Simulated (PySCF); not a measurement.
Here is a job for PySCF.
```python
from pyscf import gto, scf, dft

mol = gto.M(
    atom='''
O    -0.99670430   -0.48679131   -0.02050171
C     0.16260915    0.52937802   -0.00703074
O     1.22437017    0.11575511    0.11238354
H    -0.70362568   -1.42889272   -0.05203392
H    -0.30185128    1.51257374   -0.07705403
H    -1.79150481   -0.29165963   -0.56378237
''',
    basis='6-31g**',
    charge=1,
    verbose=4,
)

mf = dft.RKS(mol)
mf.xc = 'revpbe'
mf.kernel()
```

Problem. What number of basis functions does REVPBE/6-31G** (PySCF) give?

Solution. 57

Problem. What is the computed nuclear repulsion energy (REVPBE/6-31G**)?

Solution. 75.6051 Eh

Problem. Predict the HOMO-LUMO gap from REVPBE/6-31G**.

Solution. 6.18 eV

Problem. Estimate the total energy that REVPBE/6-31G** returns for this input.

Solution. -189.971989 Ha

Problem. Estimate the Mulliken (on the basis functions themselves) charges in atom order that REVPBE/6-31G** returns for this input.

Solution. O1 -0.39, C2 0.43, O3 -0.14, H4 0.42, H5 0.26, H6 0.42
